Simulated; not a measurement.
The numbers below are computed, except where a source is named.
Kinetic energies: the exact non-interacting value of the Kohn-Sham orbitals and orbital-free approximations, in hartree. Species: Cu [Ar] 3d10 4s1; Re2+ [Xe] 4f14 5d5; In2+ [Kr] 4d10 5s1; Lr3+ [Rn] 5f14; Cd2+ [Kr] 4d10. Code: a radial shooting solver on a logarithmic mesh with Libxc functionals. Model: non-relativistic Kohn-Sham, PBE, spin-polarised, spherical densities, point nucleus. Every spin shell is full or empty, so the densities are truly spherical. Functionals are evaluated on that one density, not self-consistently.

functional           Cu     Re2+     In2+     Lr3+     Cd2+
exact           1639.11  15783.4  5738.95  33555.6  5463.91
Thomas-Fermi     1533.3    15034   5433.8    32132   5171.5
von Weizsacker   818.53   5715.0   2401.3    10907   2301.7
TF + vW          2351.9    20749   7835.1    43039   7473.2
TF + vW/9        1624.3    15669   5700.6    33344   5427.3
TF + vW/5        1697.0    16177   5914.0    34314   5631.9
LC94             1636.8    15781   5743.4    33570   5468.1
APBEK            1638.3    15786   5746.5    33575   5471.2
Perdew 92        1624.4    15670   5701.1    33346   5427.8
Thakkar          1629.7    15658   5707.1    33275   5433.9
Pearson          1617.1    15643   5686.3    33302   5413.4
LKT              2026.6    18354   6849.6    38415   6529.7
PG1              1946.1    17788   6612.0    37335   6302.0
DePristo-Kress   1635.5    15748   5734.2    33491   5459.5
Ernzerhof        1630.7    15704   5716.8    33406   5442.9

Timing: 5 timed runs behind this took 0.5 to 0.78 s of wall time each (median 0.51 s), on one thread (processor not recorded).
